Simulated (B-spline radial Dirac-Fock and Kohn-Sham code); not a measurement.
Atomic SCF run for Md⁷⁺

ΔSCF core binding energies without Breit or QED terms, calculated with a B-spline atomic structure program. Keys: rel is the Hamiltonian (dirac, or spin-free x2c and nr, where L3 and M5 stand for the whole 2p and 3d shells), method is hf or an exchange,correlation pair (spin-unpolarised, also for the hole states), nuc the nuclear model, radius_factor scales its radius, rmax is the box in bohr, h the logarithmic mesh step, order the B-spline order, points the quadrature points per cell, c_factor scales the speed of light, and damp, ndamp, maxit and tol steer the iteration. The run stops when the commutator error falls below 10·tol·max(1, Z/10), or the numerical noise floor, and the energy has settled to about 1e-8 Ha; the virial ratio is −V/T.

Input (task.json):

```json
{"items": [{"Z": 101, "q": 7, "cfg": [[1, 0, 2], [2, 0, 2], [2, 1, 6], [3, 0, 2], [3, 1, 6], [3, 2, 10], [4, 0, 2], [4, 1, 6], [4, 2, 10], [4, 3, 14], [5, 0, 2], [5, 1, 6], [5, 2, 10], [5, 3, 8], [6, 0, 2], [6, 1, 6]], "A": 258, "rrms": 5.8921, "do": "settings", "holes": ["K", "L3", "M5"],
  "settings": [{"rel": "dirac", "method": "hf", "nuc": "fermi", "radius_factor": 1000.0, "rmax": 45.0, "h": 0.3, "order": 8, "points": 10, "c_factor": 1.0, "maxit": 69, "damp": 0.5, "ndamp": 3, "tol": 1e-08}]}]}
```

Command: `python xray2_run.py task.json out`

Ground-state iterations:

```
iter   energy (Ha)        error
   1   -15088.98931447  1.65e+01
   2   -15451.09899445  5.46e+00
   3   -15597.55870546  1.23e+00
   4   -15610.18029039  2.43e-01
   5   -15610.90436582  1.43e-01
   6   -15611.09331837  8.26e-03
   7   -15611.09366076  1.52e-03
   8   -15611.09368827  3.02e-04
   9   -15611.09368906  2.50e-05
  10   -15611.09368907  1.41e-06
  11   -15611.09368907  7.51e-08
```

The ground state converged in 11 iterations, with total energy -15611.09369 Ha, virial ratio 2.75480 and highest orbital energy -75.38 eV. ΔSCF binding energies: K (1s) 12277.6 eV, L3 (2p3/2) 7968.1 eV, M5 (3d5/2) 4121.0 eV.

Task: One setting is unsound. Which, and why?

Result: radius_factor inflates the nucleus far beyond its size, which weakens the binding of the inner electrons. With the default settings (Dirac Hartree-Fock): The ground state converged in 10 iterations, with total energy -35781.38209 Ha, virial ratio 1.77189 and highest orbital energy -119.63 eV. ΔSCF binding energies: K (1s) 146673.1 eV, L3 (2p3/2) 21561.2 eV, M5 (3d5/2) 4754.5 eV.
